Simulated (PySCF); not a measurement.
## Np: excitation energy

Np [Rn] 5f4 6d1 7s2 (high-spin determinant) → Np [Rn] 5f3 6d2 7s2 (high-spin determinant), as a difference of total energies. Computed with PySCF 2.14 in cc-pVDZ-X2C, with the spin-free X2C one-electron Hamiltonian (Gaussian nucleus). Correlated levels: valence: [Xe] 4f14 5d10 frozen. The calculations carry no spin-orbit coupling.

```csv
method,excitation energy (cm⁻¹)
UHF,14954
MP2 (valence),19655
SCS-MP2 (valence),17711
CCSD (valence),18315
CCSD(T) (valence),18149
```

A first-order spin-orbit estimate (lowest level to lowest level, LS coupling) adds -0.246 eV.

One determinant can mix LS terms or lose the atom's symmetry, so its energy needn't be that of a pure term.
